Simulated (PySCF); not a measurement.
CH8AlO2P, neutral, multiplicity 1.

```xyz
13

Al     0.0664     0.3028     0.6641
C      2.0067     0.3396     0.8705
H      2.4548    -0.6674     0.9351
H      2.3131     0.8825     1.7824
H      2.4844     0.8584     0.0211
O     -0.9892    -0.5908     1.6962
H     -0.6943    -1.1386     2.4275
O     -0.6901     1.6466    -0.1271
H     -1.6121     1.8541     0.0536
P     -0.2180    -0.8746    -1.6458
H      0.1217    -2.1498    -2.1836
H      0.3090    -0.0834    -2.6984
H     -1.5749    -0.8565    -2.0595
```

Coordinates come from a r2SCAN-D4/def2-SVP optimisation. The structure was generated by enumeration; whether it is a known compound was not checked. The values are those of a single conformer.

Method: PySCF with PBE/pcSseg-1. Non-relativistic, no solvent.

Computed absolute GIAO shielding of each atom: isotropic value and principal components (ppm):
```tsv
atom	σ(iso)	σ11	σ22	σ33	span
Al1	429.5	362.4	429.8	496.2	133.8
C2	192.6	188.7	192.1	197.0	8.3
H3	32.1	28.2	29.6	38.4	10.2
H4	31.8	27.5	28.3	39.6	12.1
H5	31.8	27.6	29.8	38.1	10.6
O6	292.7	262.3	284.9	331.0	68.6
H7	30.1	23.0	24.2	43.0	19.9
O8	278.2	246.8	280.2	307.5	60.6
H9	30.2	23.5	24.6	42.5	19.0
P10	537.5	512.9	547.5	552.3	39.4
H11	28.3	24.0	24.5	36.3	12.3
H12	28.3	24.5	25.6	34.8	10.3
H13	28.4	24.6	25.7	35.0	10.4
```
